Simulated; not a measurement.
Ni2+, 26 electrons, occupied as [Ne] 3s1.5 3p6 3d8.5 (fractional occupations, a model configuration). Method: non-relativistic Kohn-Sham, r2SCAN, spin-polarised, spherical densities, point nucleus; open shells are filled with parallel spins first; meta-GGA in the generalised Kohn-Sham scheme; computed with a radial shooting solver on a logarithmic mesh with Libxc functionals.

Normalised radial functions P(r) = r R(r), r in bohr:

```
   r/bohr * 3p down (the largest magnitude, 1.21, reaches the edge; | marks zero)
 0.001791                             *
 0.002332                             *
 0.003061                             *
 0.003986                             *
  0.00519                             *
 0.006758                             *
 0.008871                             *
  0.01155                             |*
  0.01504                             |*
  0.01958                             | *
  0.02571                             | *
  0.03347                             |   *
  0.04359                             |     *
  0.05721                             |       *
   0.0745                             |         *
    0.097                             |            *
   0.1263                             |             *
   0.1658                             |            *
   0.2159                             |       *
   0.2811                            *|
    0.366                 *           |
   0.4805       *                     |
   0.6256  *                          |
   0.8146    *                        |
    1.061           *                 |
    1.392                   *         |
    1.813                         *   |
    2.361                            *|
    3.099                             *
    4.035                             *
    5.254                             *
    6.841                             *
```

3p down: eigenvalue -91.291 eV, 1 radial node at r = 0.273 bohr, <r> = 0.785 bohr, 90 % of the charge inside 1.21 bohr.

Timing: the run behind this took 0.19 s of wall time on one thread (processor not recorded).
